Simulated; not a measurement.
Input:

Input:
```yaml
crystal:
  periodic: [false, false, false]
  atoms:
    - {symbol: C, position_ang: [1.56741911, 0.19226190, -0.24238186]}
    - {symbol: C, position_ang: [0.25541148, 0.08046390, 0.08999925]}
    - {symbol: C, position_ang: [-0.91196046, 0.43794183, 0.72246319]}
    - {symbol: C, position_ang: [-0.97167878, -0.65593163, -0.33290280]}
    - {symbol: H, position_ang: [2.04624097, -0.53299267, -0.89217095]}
    - {symbol: H, position_ang: [2.19702805, 0.97552997, 0.17314871]}
    - {symbol: H, position_ang: [-1.42213992, 1.39605464, 0.69285021]}
    - {symbol: H, position_ang: [-1.16542224, -1.69042698, -0.02450359]}
    - {symbol: H, position_ang: [-1.29085491, -0.47658087, -1.37239106]}
basis:
  gaussian:
    orbitals: def2-TZVPD
hamiltonian:
  xc: {name: BLYP}
total_charge: -1
output: {forces: true}
```

Problem. Which total energy does the run end on?

Solution. -155.30986 Eh (BLYP/def2-TZVPD). The basis has 193 functions.

It need not be the lowest isomer of its formula. Whether it binds its extra electron was not tested at this geometry.
